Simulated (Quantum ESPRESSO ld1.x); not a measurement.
All-electron atom: Bk20+ in [Xe] 4f14 5d9. Method: Dirac Kohn-Sham, PW91, spin-unpolarised, spherical densities, point nucleus; open shells fill j = l - 1/2 first; computed with ld1.x of Quantum ESPRESSO 7.5.

Unscreened Slater integrals over Kohn-Sham orbitals (eV). Large and small components are both included. Empty in this configuration: 6p1/2, 6p3/2, 6s1/2.

integral,value
"F0(6p3/2,6p3/2)",20.070
"F2(6p3/2,6p3/2)",10.952
"F0(6p3/2,6p1/2)",20.838
"G2(6p3/2,6p1/2)",10.601
"F0(6p3/2,6s1/2)",21.191
"G1(6p3/2,6s1/2)",12.919
"F0(6p3/2,5d5/2)",23.584
"F2(6p3/2,5d5/2)",9.2751
"G1(6p3/2,5d5/2)",2.5674
"G3(6p3/2,5d5/2)",2.6656
"F0(6p3/2,5d3/2)",23.720
"F2(6p3/2,5d3/2)",9.1136
"G1(6p3/2,5d3/2)",2.4379
"G3(6p3/2,5d3/2)",2.5519
"F0(6p1/2,6p1/2)",21.778
"F0(6p1/2,6s1/2)",22.213
"G1(6p1/2,6s1/2)",15.390
"F0(6p1/2,5d5/2)",25.122
"G3(6p1/2,5d5/2)",3.6683
"F0(6p1/2,5d3/2)",25.280
"G1(6p1/2,5d3/2)",3.5362
"F0(6s1/2,6s1/2)",22.689
"F0(6s1/2,5d5/2)",25.899
"G2(6s1/2,5d5/2)",4.6622
"F0(6s1/2,5d3/2)",26.070
"G2(6s1/2,5d3/2)",4.2598
"F0(5d5/2,5d5/2)",33.135
"F2(5d5/2,5d5/2)",17.654
"F4(5d5/2,5d5/2)",12.176
"F0(5d5/2,5d3/2)",33.568
"F2(5d5/2,5d3/2)",17.853
"G2(5d5/2,5d3/2)",17.783
"G4(5d5/2,5d3/2)",12.268
"F0(5d3/2,5d3/2)",34.028
"F2(5d3/2,5d3/2)",18.104

Run time: the run behind this took 0.83 s of wall time on one thread (processor not recorded).
